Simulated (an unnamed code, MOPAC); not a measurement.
Species: CCl (charge 0, doublet). SMILES: [C]Cl
Geometry: optimised at B3LYP-D3(BJ)/def2-TZVP (unnamed code).

Wanted: vertical electron affinity to the triplet, in eV. Conventions: valence correlation only; PM7 with its own dispersion and hydrogen-bond terms; non-relativistic; six Cartesian d functions in 6-31G* and its kin unless marked 5d; UHF or UKS for open shells; each state is the SCF solution reached for its charge and spin; no spin-orbit coupling. Basis-set limits of correlation are two-point, X^-3; Hartree-Fock from the larger set. Ab initio and DFT rows: single points at B3LYP-D3(BJ) geometries (unnamed code). Semi-empirical rows: differences of heats of formation at the shared geometry for vertical values. Sets without +, aug- or the D of def2-TZVPD hold no diffuse functions, which anions need.

| species | coefficient | E at MP2/6-31G* (unnamed code), Eh | E at PBE/def2-TZVPD (unnamed code), Eh | heat of formation at PM7 (MOPAC), kcal/mol |
|---|---|---|---|---|
| charge -1, triplet | -1 | -497.41375 | -497.96256 | 87.63 |
| charge 0, doublet | +1 | -497.41884 | -497.93015 | 100.34 |

Coupled cluster (unnamed code) is a level with limits of its own, used here on species with T1 under 0.025 (0.045 for open shells) and stable references: CCSD(T)/CBS(aug-cc-pV(T+d)Z,aug-cc-pV(Q+d)Z). Value to compare with, CCSD(T)/CBS(aug-cc-pV(T+d)Z,aug-cc-pV(Q+d)Z) (unnamed code): 0.93 eV. 1 Eh = 27.2114 eV and 1 eV = 23.0605 kcal/mol.

Task: Compute it at each level from the table, and compare with CCSD(T)/CBS(aug-cc-pV(T+d)Z,aug-cc-pV(Q+d)Z) (unnamed code).

Result: 
- MP2/6-31G*: the sum of coefficient times E is -0.00509 Eh, or -0.139 eV. Result: -0.14 eV. Its difference against CCSD(T)/CBS(aug-cc-pV(T+d)Z,aug-cc-pV(Q+d)Z) (unnamed code) is -1.07 eV.
- PBE/def2-TZVPD: the sum of coefficient times E is 0.03241 Eh, or 0.882 eV. Result: 0.88 eV. Its difference against CCSD(T)/CBS(aug-cc-pV(T+d)Z,aug-cc-pV(Q+d)Z) (unnamed code) is -0.05 eV.
- PM7: the sum of coefficient times heat of formation is 12.71 kcal/mol, or 0.55 eV. Its difference against CCSD(T)/CBS(aug-cc-pV(T+d)Z,aug-cc-pV(Q+d)Z) (unnamed code) is -0.38 eV.
